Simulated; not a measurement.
Series: Si29H36 with surface Si-H replaced by Si-CH3. Isolated molecules, 0 K electronic values unless said otherwise. Each species was relaxed from one start; no search for lower structures was made at this level.

Calculation: PBE-D3(BJ)/def2-SVP run with an electronic-structure code.

```
species                                                                                    dipole moment (D)  HOMO–LUMO gap (eV)  LUMO (eV)
-----------------------------------------------------------------------------------------  -----------------  ------------------  ---------
1 of 12 monohydride sites (Si29H35(CH3)1 nanodot, groups spread as far apart as possible)               1.05                3.76      -2.38
2 of 12 monohydride sites (Si29H34(CH3)2 nanodot, groups spread as far apart as possible)                  –                3.75        ___
4 of 12 monohydride sites (Si29H32(CH3)4 nanodot, groups spread as far apart as possible)                ___                3.73      -2.28
6 of 12 monohydride sites (Si29H30(CH3)6 nanodot, groups spread as far apart as possible)               1.26                3.71      -2.21
```

### Question
Fill in the missing entries.

### Answer

- 2 of 12 monohydride sites (Si29H34(CH3)2 nanodot, groups spread as far apart as possible), LUMO (eV): -2.35
- 4 of 12 monohydride sites (Si29H32(CH3)4 nanodot, groups spread as far apart as possible), dipole moment (D): 0.00
